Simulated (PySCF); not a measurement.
# Correlation energy of Rn(79+) (radon, charge +79)

[He] 2s2 2p3, high-spin 4S determinant. All numbers are calculated (PySCF 2.14, no relativity, point nucleus, in an even-tempered Gaussian basis (17 s from 65 bohr⁻², ratio 2.2; 10 p from 84 bohr⁻², ratio 2.2; 5 d from 310 bohr⁻², ratio 2.4; 5 f from 460 bohr⁻², ratio 2.4; 4 g from 700 bohr⁻², ratio 2.4)). Frozen: nothing; 7 electrons correlated; the 11 highest virtual orbitals of each spin left out.

MP2 pair energies summed by pair of shells (mhartree):

| pair | energy | share (%) |
| --- | --- | --- |
| 2s-2p | -94.79 | 44.2 |
| 1s-1s | -37.62 | 17.5 |
| 2p-2p | -28.96 | 13.5 |
| 1s-2p | -28.20 | 13.1 |
| 2s-2s | -13.99 | 6.5 |
| 1s-2s | -11.12 | 5.2 |

Total MP2 correlation energy: -214.67 mhartree.

At this charge a non-relativistic calculation is a model, useful for the Z dependence of the correlation energy.

Spin-orbit coupling is strong in this species, so the high-spin LS determinant is a model state.
